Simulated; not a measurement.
`N=C1OB1N` + `[Cl][Cd][Br]` → `N=C1OB1Br` + `[NH2][Cd][Cl]`  (redistribution)

Calculated with an electronic-structure code (gas phase, PBE0-D4/def2-TZVP geometries, no zero-point term in ΔE). CBS: MP2 limit from def2 TZ/QZ plus the TZ coupled-cluster correction, frozen cores. DFT in def2-TZVPP. HSE06 is defined as in plane-wave codes. Elements past krypton have def2 core potentials. For Br, Cd outer-core shells are correlated without core-valence functions, which leaves a few kJ/mol of doubt a bond. Scalar relativity is left out up to krypton. One conformer a species, not always the lowest.

```tsv
level	ΔE (kJ/mol)	difference from CCSD(T)/CBS
LDA (SPW92)	187.1	-3.0
B97M-V	192.3	2.2
r2SCANh-D4	196.7	6.6
r2SCAN0-D4	205.4	15.3
PBE0	199.6	9.5
HSE06	199.5	9.4
CCSD(T)/def2-SVP	202.3	12.2
CCSD(T)/def2-TZVPP	180.6	-9.5
HF/CBS(def2)	244.9	54.8
CCSD/CBS(def2)	199.7	9.6
CCSD(T)/CBS	190.1	0
```

Largest T1 diagnostic among the species: 0.015.

At CCSD(T), def2-SVP lies +12.2 kJ/mol from the extrapolated value and def2-TZVPP −9.5 kJ/mol. From r2SCAN to r2SCAN0 (25 % exact exchange), in def2-TZVPP and without D4, ΔE moves by +14.8 kJ/mol.

CCSD(T)/CBS has its own doubt, a few kJ/mol and more with outer-core shells, so smaller differences from it don't rank the levels.

Wall times of runs on species here (3 to 8 atoms): PBE0-D4/def2-TZVPP single point (4 runs), 2 to 3.9 s each; PBE0-D4/def2-TZVP vibrational analysis (4 runs), 33 s to 2.1 min each. They ran on 2 threads of Arm Neoverse V1 (where recorded). Some hosts were shared, so the times are rough. The program was a development build.
